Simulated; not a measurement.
Values are calculated unless marked as measured or tabulated.
Problem. Lr4+, configuration [Rn] 5f13. Code: a radial shooting solver on a logarithmic mesh with Libxc functionals. Model: non-relativistic Kohn-Sham, BLYP, spin-unpolarised, spherical densities, point nucleus; relativity is left out, which matters for an element this heavy. Some entries of the table are withheld. Estimate them.

orbital  occ.  eigenvalue (eV)  r(max) (bohr)
1s          2        -127061.6       0.009745
2s          2        -22578.06        0.05256
2p          6        -21930.27        0.04061
3s          2        -5929.503         0.1410
3p          6        -5604.278         0.1318
3d         10        -4996.148         0.1022
4s          2        -1611.176         0.3031
4p          6              (1)         0.2989
4d         10        -1161.724         0.2850
4f         14              (2)         0.2365
5s          2        -387.4446         0.6049
5p          6        -322.4503         0.6177
5d         10              (3)         0.6476
6s          2         -84.3621          1.281
5f         13         -65.4962         0.7309
6p          6         -65.4549          1.386
6d          0         -37.4352          1.734
7s          0         -30.6054          2.876
7p          0         -25.3337          3.211

Solution. 
(1) 4p eigenvalue (eV): -1454.885
(2) 4f eigenvalue (eV): -750.6156
(3) 5d eigenvalue (eV): -206.1952

Time and hardware: the run behind this took 0.21 s on one thread of Arm Neoverse N1. The host was shared with other jobs.
